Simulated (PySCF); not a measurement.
One of the candidates below gave these computed data.

All candidates are C5H6NO2S (charge -1).

- NMR, other nuclei: isotropic shieldings of nuclei other than C and H, by class: -31 (1 N), 110 (2 O), 188 (1 S) ppm [GIAO PBE0/pcSseg-1]
- 1H NMR: chemical shifts (computed TMS as zero) by class: 6.57 (1 H), 6.41 (1 H), 5.94 (1 H), 3.26 (3 H) ppm [GIAO PBE0/pcSseg-1]
- Rotational structure: rotational constants A, B, C: 3.088, 1.073, 0.948 GHz [GFN2-xTB]
- 13C NMR: chemical shifts (computed TMS as zero) by class: 141.7 (1 C), 129.0 (1 C), 107.4 (1 C), 103.8 (1 C), 47.8 (1 C) ppm [GIAO PBE0/pcSseg-1]

The electronic properties come from PySCF, for the isolated species, density fitting. Levels stand in brackets. Isolated species at its GFN2-xTB geometry (one conformer only). No diffuse functions stand in pcSseg-1, which bears on an anion's orbital energies. NMR values are class means; diastereotopic atoms form classes of their own.

Question: Which candidate is it?
A. `CS(=O)(=O)c1ccc[n-]1`
B. `C[C@@]([S-])(CC#N)C(=O)O`
C. `COCc1ncc([O-])s1`
D. `CNc1cc(O)c([S-])o1`
E. `[O-]c1cnc(CCO)s1`

Answer: A. It is `CS(=O)(=O)c1ccc[n-]1`. Numbering: `[CH3:1][S:2](=[O:3])(=[O:4])[c:5]1[cH:6][cH:7][cH:8][n-:9]1`. 5 carbons fall into 5 classes; from least to most shielded: substituted aromatic carbon [C5] (141.7 ppm), aromatic CH next to a ring nitrogen [C8] (129.0 ppm), aromatic CH carbon [C7] (107.4 ppm), aromatic CH carbon [C6] (103.8 ppm), S-methyl carbon [C1] (47.8 ppm). Hydrogen classes from least to most shielded: 1 H on an aromatic CH next to a ring nitrogen, C8 (6.57 ppm), 1 H on an aromatic CH carbon, C6 (6.41 ppm), 1 H on an aromatic CH carbon, C7 (5.94 ppm), 3 H on an S-methyl carbon, C1 (3.26 ppm, a mean of values up to 3.9 ppm apart in this geometry). The other shieldings belong to: -31 ppm, two-coordinate ring nitrogen [N9]; 110 ppm, sulfonyl oxygen [O3/O4]; 188 ppm, sulfonyl sulfur [S2]. The optimised geometry has point group C1 and is an asymmetric top.

The others, at the same levels:
- `[O-]c1cnc(CCO)s1` fails: its computed 13C shifts are 181.7 (1 C), 137.5 (1 C), 101.2 (1 C), 68.4 (1 C), 39.2 (1 C) ppm, 1H shifts are 7.29 (1 H), 5.24 (1 H), 3.84 (2 H), 2.28 (2 H) ppm and rotational constant A is 3.459 GHz (against 3.088 GHz).
- `CNc1cc(O)c([S-])o1` fails: its computed 13C shifts are 154.9 (1 C), 147.6 (1 C), 143.8 (1 C), 90.3 (1 C), 42.9 (1 C) ppm, 1H shifts are 5.31 (1 H), 4.17 (1 H), 2.50 (3 H), 1.61 (1 H) ppm and rotational constant A is 2.819 GHz (against 3.088 GHz).
- `C[C@@]([S-])(CC#N)C(=O)O` fails: its computed 13C shifts are 168.6 (1 C), 127.1 (1 C), 47.2 (1 C), 32.9 (1 C), 30.1 (1 C) ppm, 1H shifts are 3.61 (1 H), 3.40 (1 H), 2.24 (1 H), 1.74 (3 H) ppm and rotational constant A is 1.957 GHz (against 3.088 GHz).
- `COCc1ncc([O-])s1` fails: its computed 13C shifts are 185.2 (1 C), 128.2 (1 C), 107.2 (1 C), 77.9 (1 C), 57.6 (1 C) ppm, 1H shifts are 5.54 (1 H), 4.17 (2 H), 3.23 (3 H) ppm and smallest rotational constant is 0.796 GHz (against 0.948 GHz).

Each candidate is one conformer, not necessarily the lowest. The conformers computed, where there is a choice (atom-mapped SMILES and torsion angles):
- `[CH3:1][S:2](=[O:3])(=[O:4])[c:5]1[cH:6][cH:7][cH:8][n-:9]1`: C1–S2–C5–C6 156°
- `[O-:1][c:2]1[cH:3][n:4][c:5]([CH2:6][CH2:7][OH:8])[s:9]1`: N4–C5–C6–C7 45°, C5–C6–C7–O8 -60°, H–O8–C7–C6 42°
- `[CH3:1][NH:2][c:3]1[cH:4][c:5]([OH:6])[c:7]([S-:8])[o:9]1`: C1–N2–C3–C4 -71°, H–O6–C5–C4 -179°
- `[CH3:1][C@@:2]([S-:3])([CH2:4][C:5]#[N:6])[C:7](=[O:8])[OH:9]`: C1–C2–C4–C5 59°, C1–C2–C7–O8 21°, H–O9–C7–C2 -168°
- `[CH3:1][O:2][CH2:3][c:4]1[n:5][cH:6][c:7]([O-:8])[s:9]1`: C1–O2–C3–C4 57°, O2–C3–C4–N5 84°

Cost: 5 timed runs behind this (PBE0/pcSseg-1 NMR shielding; inputs of 15 atoms) took 26 to 67 s of wall time each (median 34 s), on one thread of Arm Neoverse N1 or Arm Neoverse V1 (where recorded). Some hosts were shared with other jobs, which can slow a run.
